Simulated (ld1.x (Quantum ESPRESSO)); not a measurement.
**Fe: RRKJ pseudisation with LDA (PZ), scalar-relativistic reference atom.**

The input file (ld1.x (Quantum ESPRESSO) 7.5):

```
&input
   title='Fe', zed=26., rel=1, dft='PZ', iswitch=3,
   config='[Ar] 3d6 4s1.75 4p0.25',
   nld=3, rlderiv=1.55, eminld=-9.0, emaxld=5.0, deld=0.04
 /
 &inputp
   pseudotype=2, tm=.false., rho0=0.02, lloc=-1, rcloc=1.20,
   nlcc=.false.,
   file_pseudopw='Fe.UPF', file_wfcaegen='ae.wfc', file_wfcncgen='nc.wfc', file_beta='beta', file_chi='chi'
 /
3
3S  1  0   2.00   0.00  0.95  0.95  0.0
3P  2  1   6.00   0.00  1.40  1.40  0.0
3D  3  2   6.00   0.00  1.40  1.40  0.0
 &test
   configts(1)='3s2 3p6 3d6 4s1.75 4p0.25'
 /
```

Command:

```bash
ld1.x < Fe.in > Fe.out
```

Output (shortened: banner, matrices, multipoles, cross overlaps and the repeated all-electron block are left out):

```
Program LD1 v.7.5
     --------------------------- All-electron run ----------------------------

     Fe
     scalar relativistic calculation

     atomic number is 26.00
     dft =PZ   lsd =0 sic =0 latt =0  beta=0.20 tr2=1.0E-14
     Exchange-correlation= PZ
                           (   1   1   0   0   0   0   0)
     mesh =1191 r(mesh) = 101.18024 a.u. xmin = -7.00 dx = 0.01250
     1 Ry =  13.60569312 eV, c = 137.03599908

     n l     nl                  e(Ry)          e(Ha)          e(eV)
     1 0     1S 1( 2.00)      -513.2961      -256.6481     -6983.7496
     2 0     2S 1( 2.00)       -60.1469       -30.0734      -818.3401
     2 1     2P 1( 6.00)       -51.3345       -25.6673      -698.4416
     3 0     3S 1( 2.00)        -6.9066        -3.4533       -93.9696
     3 1     3P 1( 6.00)        -4.4383        -2.2191       -60.3856
     3 2     3D 1( 6.00)        -0.6023        -0.3012        -8.1950
     4 0     4S 1( 1.75)        -0.4251        -0.2125        -5.7835
     4 1     4P 1( 0.25)        -0.1230        -0.0615        -1.6734

     final scf error:  2.2E-15 reached in  32 iterations

     Etot =   -2540.295486 Ry,   -1270.147743 Ha,  -34562.480823 eV

     Ekin =    2569.490187 Ry,    1284.745094 Ha,   34959.694973 eV
     Encl =   -6078.380715 Ry,   -3039.190358 Ha,  -82700.582696 eV
     Eh   =    1075.034152 Ry,     537.517076 Ha,   14626.584766 eV
     Exc  =    -106.439110 Ry,     -53.219555 Ha,   -1448.177866 eV

     normalization and overlap integrals

     s(1S/1S) =  1.000000  <r> =   0.0586  <r2> =    0.0046  r(max) =   0.0385
     s(2S/2S) =  1.000000  <r> =   0.2676  <r2> =    0.0845  r(max) =   0.2241
     s(2P/2P) =  1.000000  <r> =   0.2358  <r2> =    0.0684  r(max) =   0.1790
     s(3S/3S) =  1.000000  <r> =   0.8123  <r2> =    0.7626  r(max) =   0.6990
     s(3P/3P) =  1.000000  <r> =   0.8587  <r2> =    0.8715  r(max) =   0.7167
     s(3D/3D) =  1.000000  <r> =   1.1369  <r2> =    1.7469  r(max) =   0.7078
     s(4S/4S) =  1.000000  <r> =   2.9433  <r2> =   10.0849  r(max) =   2.3795
     s(4P/4P) =  1.000000  <r> =   4.2937  <r2> =   22.1464  r(max) =   3.2524

     ------------------------ End of All-electron run ------------------------

     --------------------- Generating NC pseudopotential ---------------------

      Generating local potential from pseudized AE potential:
      Matching radius rcloc =   1.2000

      Local pseudo, rcloc= 1.212 Estimated cut-off energy=    16.85 Ry

      Wfc   3S  rcut= 0.944  Estimated cut-off energy=       55.29 Ry
      Using 4 Bessel functions for this wfc, rho(0) = 0.020
      This function has    0 nodes for 0 < r <    0.944

      Wfc   3P  rcut= 1.408  Estimated cut-off energy=       92.35 Ry
      This function has    0 nodes for 0 < r <    1.408

      Wfc   3D  rcut= 1.408  Estimated cut-off energy=      118.07 Ry
      This function has    0 nodes for 0 < r <    1.408

     ------------------- End of pseudopotential generation -------------------

     Computing logarithmic derivative in   1.54600
     Computing logarithmic derivative in   1.54600
     Computing the partial wave expansion
     R is outside the sphere for l=    0 j= 0.00
     R is outside the sphere for l=    1 j= 0.00
     R is outside the sphere for l=    2 j= 0.00

     ---------------------- Testing the pseudopotential ----------------------

     Fe
     scalar relativistic calculation

     atomic number is 26.00   valence charge is 16.00
     dft =PZ   lsd =0 sic =0 latt =0  beta=0.20 tr2=1.0E-14
     mesh =1191 r(mesh) = 101.18024 xmin = -7.00 dx = 0.01250

     n l     nl             e AE (Ry)        e PS (Ry)    De AE-PS (Ry)
     1 0     3S   1( 2.00)       -6.90664       -6.90663       -0.00000
     2 1     3P   1( 6.00)       -4.43826       -4.43826       -0.00000
     3 2     3D   1( 6.00)       -0.60232       -0.60232        0.00000
     2 0     4S   1( 1.75)       -0.42508       -0.41666       -0.00842  !
     3 1     4P   1( 0.25)       -0.12299       -0.12248       -0.00051

     eps = 6.9E-15  iter = 22

     Etot =   -2540.295486 Ry,   -1270.147743 Ha,  -34562.480823 eV
     Etotps =  -242.299522 Ry,    -121.149761 Ha,   -3296.652937 eV

     Ekin =     119.792848 Ry,      59.896424 Ha,    1629.864726 eV
     Encl =    -516.157010 Ry,    -258.078505 Ha,   -7022.673876 eV
     Ehrt =     205.297143 Ry,     102.648572 Ha,    2793.209929 eV
     Ecxc =     -24.806663 Ry,     -12.403332 Ha,    -337.511849 eV
     Epseu=     -26.425840 Ry,     -13.212920 Ha,    -359.541866 eV

     ---------------------- End of pseudopotential test ----------------------
```

Generation and configuration tests took about 1.9 s on one core of a shared server CPU.

Transferability test of the new file with ld1.x, input:

```
&input
   title='Fe', zed=26., rel=1, dft='PZ', iswitch=2,
   config='[Ar] 3d6 4s1.75 4p0.25'
 /
 &test
   file_pseudo='Fe.UPF', nconf=10,
   configts(1)='3s2 3p6 3d6 4s1.75 4p0.25',
   configts(2)='3s2 3p6 3d6 4s2 4p0',
   configts(3)='3s2 3p6 3d6 4s1 4p0',
   configts(4)='3s2 3p6 3d6 4s0 4p0',
   configts(5)='3s1 3p6 3d6 4s2 4p0',
   configts(6)='3s2 3p6 3d4 4s0 4p0',
   configts(7)='3s2 3p5 3d6 4s2 4p0',
   configts(8)='3s2 3p6 3d6.5 4s1.5 4p0',
   configts(9)='3s2 3p6 3d6 4s1.75 4p0.25', lsdts(9)=1,
   configts(10)='3s2 3p6 3d6 4s2 4p0', lsdts(10)=1
 /
```

```bash
ld1.x < Fe.test.in > Fe.test.out
```

Pseudopotential blocks of its output, shortened (energy terms left out; the distinct warnings before each block abridged to one line each):

```
     ---------------------- Testing the pseudopotential ----------------------

     n l     nl             e AE (Ry)        e PS (Ry)    De AE-PS (Ry)
     1 0     3S   1( 2.00)       -6.90664       -6.90663       -0.00000
     2 1     3P   1( 6.00)       -4.43826       -4.43826       -0.00000
     3 2     3D   1( 6.00)       -0.60232       -0.60232        0.00000
     2 0     4S   1( 1.75)       -0.42508       -0.41666       -0.00842  !
     3 1     4P   1( 0.25)       -0.12299       -0.12248       -0.00051

     eps = 5.4E-15  iter = 19

     Etot =   -2540.295486 Ry,   -1270.147743 Ha,  -34562.480823 eV
     Etotps =  -242.299523 Ry,    -121.149762 Ha,   -3296.652955 eV

     ---------------------- End of pseudopotential test ----------------------

          ---------------------- Testing the pseudopotential ----------------------

     n l     nl             e AE (Ry)        e PS (Ry)    De AE-PS (Ry)
     1 0     3S   1( 2.00)       -6.87296       -6.87413        0.00117
     2 1     3P   1( 6.00)       -4.40452       -4.40568        0.00116
     3 2     3D   1( 6.00)       -0.56965       -0.57058        0.00093
     2 0     4S   1( 2.00)       -0.40342       -0.39575       -0.00767  !
     3 1     4P   1( 0.00)       -0.10550       -0.10549       -0.00001

     eps = 3.6E-15  iter = 16

     Etot =   -2540.370445 Ry,   -1270.185223 Ha,  -34563.500698 eV
     Etotps =  -242.372549 Ry,    -121.186275 Ha,   -3297.646528 eV
     dEtot_ae =      -0.074959 Ry
     dEtot_ps =      -0.073026 Ry,   Delta E=      -0.001933 Ry

     ---------------------- End of pseudopotential test ----------------------

          ---------------------- Testing the pseudopotential ----------------------

     n l     nl             e AE (Ry)        e PS (Ry)    De AE-PS (Ry)
     1 0     3S   1( 2.00)       -7.50543       -7.50043       -0.00500
     2 1     3P   1( 6.00)       -5.03768       -5.03267       -0.00501  !
     3 2     3D   1( 6.00)       -1.19594       -1.19193       -0.00401
     2 0     4S   1( 1.00)       -0.92859       -0.91529       -0.01330  !
     3 1     4P   1( 0.00)       -0.55469       -0.55199       -0.00270

     eps = 6.1E-15  iter = 16

     Etot =   -2539.710356 Ry,   -1269.855178 Ha,  -34554.519721 eV
     Etotps =  -241.722808 Ry,    -120.861404 Ha,   -3288.806351 eV
     dEtot_ae =       0.585130 Ry
     dEtot_ps =       0.576715 Ry,   Delta E=       0.008415 Ry

     ---------------------- End of pseudopotential test ----------------------

          ---------------------- Testing the pseudopotential ----------------------

     n l     nl             e AE (Ry)        e PS (Ry)    De AE-PS (Ry)
     1 0     3S   1( 2.00)       -8.23548       -8.22314       -0.01234  !
     2 1     3P   1( 6.00)       -5.76799       -5.75568       -0.01231  !
     3 2     3D   1( 6.00)       -1.91334       -1.90374       -0.00960  !
     2 0     4S   1( 0.00)       -1.49677       -1.47604       -0.02073  !
     3 1     4P   1( 0.00)       -1.05270       -1.04576       -0.00694  !

     eps = 8.8E-15  iter = 12

     Etot =   -2538.498203 Ry,   -1269.249101 Ha,  -34538.027538 eV
     Etotps =  -240.527263 Ry,    -120.263632 Ha,   -3272.540134 eV
     dEtot_ae =       1.797283 Ry
     dEtot_ps =       1.772260 Ry,   Delta E=       0.025024 Ry

     ---------------------- End of pseudopotential test ----------------------

          ---------------------- Testing the pseudopotential ----------------------

     n l     nl             e AE (Ry)        e PS (Ry)    De AE-PS (Ry)
     1 0     3S   1( 1.00)       -8.07938       -8.10596        0.02658  !
     2 1     3P   1( 6.00)       -5.59373       -5.61711        0.02339  !
     3 2     3D   1( 6.00)       -1.67870       -1.68700        0.00830  !
     2 0     4S   1( 2.00)       -1.06045       -1.04696       -0.01348  !
     3 1     4P   1( 0.00)       -0.64288       -0.64259       -0.00029

     eps = 3.7E-15  iter = 18

     Etot =   -2532.918119 Ry,   -1266.459060 Ha,  -34462.106634 eV
     Etotps =  -234.905814 Ry,    -117.452907 Ha,   -3196.056423 eV
     dEtot_ae =       7.377367 Ry
     dEtot_ps =       7.393709 Ry,   Delta E=      -0.016342 Ry

     ---------------------- End of pseudopotential test ----------------------

          Warning: n=2, l=0 expected 1 nodes, found 2
     ---------------------- Testing the pseudopotential ----------------------

     n l     nl             e AE (Ry)        e PS (Ry)    De AE-PS (Ry)
     1 0     3S   1( 2.00)      -11.16877      -11.15285       -0.01593  !
     2 1     3P   1( 6.00)       -8.66195       -8.64571       -0.01624  !
     3 2     3D   1( 4.00)       -4.67885       -4.63984       -0.03902  !
     2 0     4S   1( 0.00)       -3.21061       -3.80658        0.59597  !
     3 1     4P   1( 0.00)       -2.59381       -2.58511       -0.00870  !

     eps = 1.2E-16  iter = 12

     Etot =   -2532.037157 Ry,   -1266.018579 Ha,  -34450.120537 eV
     Etotps =  -234.103309 Ry,    -117.051655 Ha,   -3185.137785 eV
     dEtot_ae =       8.258329 Ry
     dEtot_ps =       8.196214 Ry,   Delta E=       0.062115 Ry

     ---------------------- End of pseudopotential test ----------------------

          ---------------------- Testing the pseudopotential ----------------------

     n l     nl             e AE (Ry)        e PS (Ry)    De AE-PS (Ry)
     1 0     3S   1( 2.00)       -8.06059       -8.08396        0.02336  !
     2 1     3P   1( 5.00)       -5.57656       -5.59637        0.01981  !
     3 2     3D   1( 6.00)       -1.66297       -1.67087        0.00790  !
     2 0     4S   1( 2.00)       -1.05997       -1.04649       -0.01349  !
     3 1     4P   1( 0.00)       -0.64284       -0.64240       -0.00044

     eps = 4.0E-15  iter = 14

     Etot =   -2535.403070 Ry,   -1267.701535 Ha,  -34495.916118 eV
     Etotps =  -237.394044 Ry,    -118.697022 Ha,   -3229.910505 eV
     dEtot_ae =       4.892416 Ry
     dEtot_ps =       4.905480 Ry,   Delta E=      -0.013064 Ry

     ---------------------- End of pseudopotential test ----------------------

          ---------------------- Testing the pseudopotential ----------------------

     n l     nl             e AE (Ry)        e PS (Ry)    De AE-PS (Ry)
     1 0     3S   1( 2.00)       -6.69262       -6.68903       -0.00359
     2 1     3P   1( 6.00)       -4.22953       -4.22607       -0.00346
     3 2     3D   1( 6.50)       -0.42116       -0.41995       -0.00121
     2 0     4S   1( 1.50)       -0.36387       -0.35596       -0.00791  !
     3 1     4P   1( 0.00)       -0.08699       -0.08647       -0.00052

     eps = 9.1E-16  iter = 17

     Etot =   -2540.425478 Ry,   -1270.212739 Ha,  -34564.249460 eV
     Etotps =  -242.431375 Ry,    -121.215688 Ha,   -3298.446898 eV
     dEtot_ae =      -0.129992 Ry
     dEtot_ps =      -0.131852 Ry,   Delta E=       0.001860 Ry

     ---------------------- End of pseudopotential test ----------------------

          ---------------------- Testing the pseudopotential ----------------------

     n l     nl             e AE (Ry)        e PS (Ry)    De AE-PS (Ry)
     1 0     3S   1( 1.00)       -7.00822       -7.02179        0.01356  !
     2 1     3P   1( 3.00)       -4.53762       -4.54843        0.01081  !
     3 2     3D   1( 5.00)       -0.69272       -0.70057        0.00785  !
     2 0     4S   1( 1.00)       -0.45394       -0.44468       -0.00926  !
     3 1     4P   1( 0.25)       -0.13797       -0.13733       -0.00064
     1 0     3S   2( 1.00)       -6.71325       -6.68827       -0.02498  !
     2 1     3P   2( 3.00)       -4.25010       -4.22892       -0.02118  !
     3 2     3D   2( 1.00)       -0.43822       -0.42433       -0.01388  !
     2 0     4S   2( 0.75)       -0.37870       -0.37102       -0.00768  !
     3 1     4P   2( 0.00)       -0.10027       -0.09985       -0.00043

     eps = 6.6E-15  iter = 17

     Etot =   -2540.557168 Ry,   -1270.278584 Ha,  -34566.041183 eV
     Etotps =  -242.582851 Ry,    -121.291426 Ha,   -3300.507830 eV
     dEtot_ae =      -0.261682 Ry
     dEtot_ps =      -0.283328 Ry,   Delta E=       0.021646 Ry

     ---------------------- End of pseudopotential test ----------------------

          ---------------------- Testing the pseudopotential ----------------------

     n l     nl             e AE (Ry)        e PS (Ry)    De AE-PS (Ry)
     1 0     3S   1( 1.00)       -6.97799       -6.99276        0.01477  !
     2 1     3P   1( 3.00)       -4.50726       -4.51927        0.01201  !
     3 2     3D   1( 5.00)       -0.66212       -0.67105        0.00894  !
     2 0     4S   1( 1.00)       -0.42649       -0.41796       -0.00854  !
     3 1     4P   1( 0.00)       -0.11516       -0.11502       -0.00014
     1 0     3S   2( 1.00)       -6.68435       -6.66061       -0.02374  !
     2 1     3P   2( 3.00)       -4.22152       -4.20154       -0.01998  !
     3 2     3D   2( 1.00)       -0.41365       -0.40078       -0.01286  !
     2 0     4S   2( 1.00)       -0.37314       -0.36612       -0.00703  !
     3 1     4P   2( 0.00)       -0.09551       -0.09551        0.00000

     eps = 3.6E-15  iter = 19

     Etot =   -2540.619508 Ry,   -1270.309754 Ha,  -34566.889373 eV
     Etotps =  -242.643458 Ry,    -121.321729 Ha,   -3301.332424 eV
     dEtot_ae =      -0.324022 Ry
     dEtot_ps =      -0.343935 Ry,   Delta E=       0.019912 Ry

     ---------------------- End of pseudopotential test ----------------------
```
